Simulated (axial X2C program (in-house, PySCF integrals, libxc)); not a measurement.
**Levels of AlAt⁻ by electron attachment to AlAt (EOM-EA-CCSD)**

Calculated with an axial X2C code built on PySCF integrals: two-component X2C with atomic mean-field Coulomb and Gaunt terms, Gaussian nuclei, basis At dyall-acv3z, Al dyall-av3z with contracted cores.

R = 2.672 Å (near the PBE0 minimum at charge 0 of the determinant lowest at the starting distance; the state shown can have its own minimum elsewhere).

Levels of AlAt⁻ obtained by attaching an electron to AlAt:

```tsv
Ω	binding energy (eV)	above lowest (cm⁻¹)	attached spinor	one-particle weight
1/2	0.336	0	78% Al pπ, 10% At dπ	0.94
3/2	0.243	749	75% Al pπ, 11% At dπ, 7% Al dπ	0.94
1/2	-0.425	6139	83% Al pσ, 7% At pσ	0.98
1/2	-0.566	7275	89% Al sσ	0.98
3/2	-0.786	9051	95% Al pπ	0.99
1/2	-0.791	9091	95% Al pπ	0.99
1/2	-1.486	14689	43% At pσ, 30% Al pσ, 9% At sσ	0.98
```

(1) What is the splitting of the first π pair in the table, and is it regular or inverted?

Negative binding energies belong to unbound states, resonances or levels that the basis set holds; within some tenths of an eV of zero the sign is not settled.

This point took 9.8 s on 1 thread of Intel(R) Xeon(R) 6975P-C (Granite Rapids), with other jobs on the host.

Reference electrons by ω block (each with its −ω partner): 1/2: 29, 3/2: 14, 5/2: 5, 7/2: 1. 10 electrons of AlAt correlated (inner shells frozen), 92 natural virtual spinors (a truncated set); levels can be off by some tenths of an eV. Roots sought by Ω: (1/2: 5, 3/2: 4, 5/2: 2, 7/2: 1); the list ends where they run out and leaves out roots under 60 % one-particle weight. The solver can skip a root, and states that need a further excitation, which the method places far too high, are missing though they may lie low or lowest. T1 of the reference 0.015 (Lee–Taylor). Number of frozen shells: At 5 s, 4 p, 3 d, 1 f; Al 2 s, 1 p.

Results:

(1) E(3/2) − E(1/2) = 749 − 0 = 749 cm⁻¹ at EOM-EA-CCSD: regular, Ω = 1/2 lower. Splittings at this level can be off by ten to twenty per cent.
